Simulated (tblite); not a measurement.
Method: GFN2-xTB as coded in tblite; computed harmonic values from a numerical Hessian at the method's own geometry, unscaled. Errors from tens to a few hundred cm⁻¹ against measured bands are possible. Modes of hydrogen on phosphorus and silicon can be 10 to 20 % off. One conformer each. Open shells enter through the occupations alone, without spin polarisation, and single modes of such species can be off by tens of per cent. Thermal functions are those of the rigid rotor and harmonic oscillator, without mixing of conformers.

Task: Order these by their heat capacity Cp at 298.15 K, highest first (J/(mol K)).
A. `[SiH2]C[SiH3]` [radical]
B. `FC([C@H]1OCCCCC1)F`
C. `C=C[C@@H](OCF)[C@H](F)Cl`
D. `O=C(C(C)([C@H](CC)F)C)F`
E. `O=Cc1cc2[nH]ccc2s1`
F. `FC(=C(F)F)[P@H+]1C=CCC1`
G. `C1(=CN(CC1)C)F`

Result: D (185.3), F (167.3), B (160.7), C (152.8), E (140.7), G (114.3), A (102.2).

```tsv
SMILES	atoms	mass (u)	symmetry number	modes under 300 cm⁻¹	ZPE (kJ/mol)	S translation (J/(mol K))	S rotation	S vibration	S spin	S	Cp
CC[C@H](F)C(C)(C)C(=O)F	22	150.09	1	10	471.2	171.4	124.6	152.6	0.0	448.6	185.3
FC(F)=C(F)[P@H+]1C=CCC1	17	167.02	1	7	300.7	172.7	126.2	141.2	0.0	440.1	167.3
FC(F)[C@@H]1CCCCCO1	22	150.09	1	6	482.0	171.4	124.1	107.3	0.0	402.7	160.7
C=C[C@@H](OCF)[C@H](F)Cl	16	156.02	1	8	295.5	171.8	125.5	134.5	0.0	431.9	152.8
O=Cc1cc2[nH]ccc2s1	15	151.01	1	4	268.8	171.4	123.6	80.5	0.0	375.6	140.7
CN1C=C(F)CC1	15	101.06	1	4	320.7	166.4	114.3	60.9	0.0	341.7	114.3
[SiH2]C[SiH3]	10	75.01	1	3	171.2	162.7	105.2	55.3	5.8	329.0	102.2
```

Entropies and Cp are for 298.15 K and 1 bar.

Run times: 5 of the runs behind this (GFN2-xTB harmonic vibrations; inputs of 10 to 22 atoms) took 0.13 to 1.4 s of wall time each (median 0.82 s), on one thread of various AMD EPYC, Arm Neoverse and Intel Xeon processors. The hosts were shared, so the times are rough.
